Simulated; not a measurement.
V(OEt)4 (C8H20O4V), relaxed as a doublet with UKS PBE-D4/def2-SVP, starting from the GFN2-xTB geometry. Force threshold 0.03 eV/Å.

Another isomer (doublet) lies 0.05 eV lower at PBE0-D4/def2-TZVP; other spin states weren't run for this one.

Start:

```tsv
atom	x (Å)	y (Å)	z (Å)
C1	-1.292	-0.264	2.719
C2	-1.488	-1.744	2.385
C3	0.245	2.941	-1.286
C4	-0.180	3.810	-0.099
C5	-1.487	-1.529	-1.631
C6	-0.768	-1.112	-2.915
C7	2.121	-0.495	0.463
C8	3.013	-1.737	0.372
O9	-0.842	0.407	1.614
O10	0.083	1.618	-0.981
O11	-1.700	-0.445	-0.795
O12	0.864	-0.769	-0.049
V13	-0.424	0.455	0.045
H14	-0.560	-0.153	3.540
H15	-2.248	0.177	3.053
H16	-1.836	-2.295	3.255
H17	-2.216	-1.826	1.578
H18	-0.541	-2.156	2.038
H19	1.304	3.137	-1.535
H20	-0.366	3.188	-2.171
H21	-0.057	4.866	-0.327
H22	-1.228	3.608	0.130
H23	0.428	3.553	0.771
H24	-0.877	-2.283	-1.103
H25	-2.469	-1.968	-1.879
H26	-0.592	-1.974	-3.554
H27	-1.370	-0.381	-3.453
H28	0.185	-0.657	-2.639
H29	2.589	0.330	-0.111
H30	2.043	-0.182	1.523
H31	4.003	-1.523	0.767
H32	2.567	-2.550	0.941
H33	3.098	-2.047	-0.667
```

| step | energy (eV) | largest force component (eV/Å) | SCF passes |
| --- | --- | --- | --- |
| 1 | -42460.1445 | 4.469 | 38 |
| 2 | -42461.0182 | 2.376 | 29 |
| 3 | -42461.2487 | 0.705 | 29 |
| 4 | -42461.3029 | 0.460 | 34 |
| 5 | -42461.3482 | 0.296 | 29 |
| 6 | -42461.3645 | 0.135 | 24 |
| 7 | -42461.3771 | 0.148 | 29 |
| 8 | -42461.3855 | 0.211 | 29 |
| 9 | -42461.3930 | 0.220 | 29 |
| 10 | -42461.3995 | 0.203 | 27 |
| 11 | -42461.4063 | 0.196 | 27 |
| 12 | -42461.4126 | 0.162 | 26 |
| 13 | -42461.4190 | 0.172 | 28 |
| 14 | -42461.4228 | 0.157 | 27 |
| 15 | -42461.4263 | 0.122 | 27 |
| 16 | -42461.4297 | 0.085 | 27 |
| 17 | -42461.4320 | 0.110 | 25 |
| 18 (rejected) | -42461.4307 | 0.281 | 27 |
| 19 (rejected) | -42461.2333 | 1.586 | 28 |
| 20 | -42461.4342 | 0.016 | 24 |
| 21 | -42461.4359 | 0.077 | 24 |
| 22 | -42461.4368 | 0.161 | 27 |
| 23 | -42461.4384 | 0.089 | 25 |
| 24 | -42461.4401 | 0.021 | 25 |
| 25 | -42461.4415 | 0.082 | 24 |
| 26 | -42461.4422 | 0.056 | 24 |
| 27 | -42461.4429 | 0.021 | 24 |
| 28 | -42461.4434 | 0.015 | 23 |

Force components are those of the run's own axes.

End:

```
atom   x (Å)   y (Å)   z (Å)
  C1  -1.590   0.113   2.685
  C2  -1.707  -1.404   2.565
  C3  -0.172   2.637  -1.188
  C4  -0.030   3.627  -0.037
  C5  -1.253  -1.565  -1.979
  C6  -1.017  -0.762  -3.253
  C7   2.446  -0.770   0.800
  C8   3.387  -1.890   0.373
  O9  -0.787   0.699   1.676
 O10   0.460   1.398  -0.901
 O11  -1.469  -0.721  -0.857
 O12   1.113  -1.088   0.434
 V13  -0.199   0.079   0.110
 H14  -1.150   0.387   3.672
 H15  -2.603   0.580   2.648
 H16  -2.325  -1.815   3.389
 H17  -2.179  -1.686   1.601
 H18  -0.706  -1.881   2.608
 H19   0.294   3.043  -2.116
 H20  -1.251   2.467  -1.424
 H21  -0.525   4.588  -0.283
 H22  -0.491   3.215   0.884
 H23   1.040   3.829   0.172
 H24  -0.387  -2.241  -1.780
 H25  -2.153  -2.213  -2.089
 H26  -0.873  -1.437  -4.121
 H27  -1.883  -0.103  -3.465
 H28  -0.116  -0.124  -3.151
 H29   2.752   0.195   0.329
 H30   2.495  -0.624   1.906
 H31   4.429  -1.661   0.676
 H32   3.088  -2.850   0.841
 H33   3.363  -2.020  -0.728
```

By distances, no bond broke or formed. The bond that changes most is O9–V13, from 1.62 to 1.78 Å (atoms count from 1).

The force fell under the threshold at step 20, but the optimiser went on and released 0.009 eV more. No frequencies were taken in this run, so the end may be a saddle point.

Hardware: 2 threads of AMD EPYC 7R13 on a shared host and a share (18 GiB) of an NVIDIA H100 80GB HBM3. Wall time 2.1 min, peak host memory 0.99 GiB.
